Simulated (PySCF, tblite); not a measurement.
Isomers of C2H7F3OSi2. Method: GFN2-xTB as coded in tblite; computed harmonic values from a numerical Hessian at the method's own geometry, unscaled. The method is semi-empirical: single wavenumbers can be off by several per cent or more. Modes of hydrogen on silicon can be 10 to 20 % off. One conformer each.

Electronic energies: PBE0-D3(BJ)/def2-SVP at its own geometries (PySCF, gas phase).

```tsv
SMILES	electronic energy, lowest = 0 (kcal/mol)
O[SiH2][C@@H]([SiH3])C(F)(F)F	19.5
C[Si@@H](O[SiH3])C(F)(F)F	0.0
CO[Si@@H]([SiH3])C(F)(F)F	43.0
```

Problem. How do GFN2-xTB zero-point energies change the relative energies?

Solution. 
| SMILES | ZPE (kcal/mol) | of it from modes above 1550 cm⁻¹ | electronic (kcal/mol) | with ZPE, lowest = 0 (kcal/mol) | lowest mode (cm⁻¹) | rings |
| --- | --- | --- | --- | --- | --- | --- |
| C[Si@@H](O[SiH3])C(F)(F)F | 54.0 | 26.2 | 0.0 | 0.0 | 15i | 0 |
| O[SiH2][C@@H]([SiH3])C(F)(F)F | 53.2 | 25.9 | 19.5 | 18.7 | 34 | 0 |
| CO[Si@@H]([SiH3])C(F)(F)F | 54.1 | 25.6 | 43.0 | 43.1 | 15 | 0 |

The zero-point energies span 0.9 kcal/mol, from `O[SiH2][C@@H]([SiH3])C(F)(F)F` to `CO[Si@@H]([SiH3])C(F)(F)F`. Slightly imaginary modes are left out of the zero-point energy: `C[Si@@H](O[SiH3])C(F)(F)F` 15.0i cm⁻¹. The order is unchanged.

Problem. And how do the electronic energies of GFN2-xTB itself compare?

Solution. `C[Si@@H](O[SiH3])C(F)(F)F` 0.0; `O[SiH2][C@@H]([SiH3])C(F)(F)F` 25.4; `CO[Si@@H]([SiH3])C(F)(F)F` 46.2 kcal/mol, lowest = 0. Against the energies above, taken from the same isomer `C[Si@@H](O[SiH3])C(F)(F)F`, the largest difference is 5.9 kcal/mol. The two levels were optimised apart and needn't hold the same conformer.

Wall time of the runs with 15 atoms in the input: PBE0-D3(BJ)/def2-SVP geometry optimisation in PySCF (3 runs), 75 s to 5.1 min each. They ran on one thread of Arm Neoverse V2. Each time covers all that its run computed. The hosts were shared, so the times are rough.
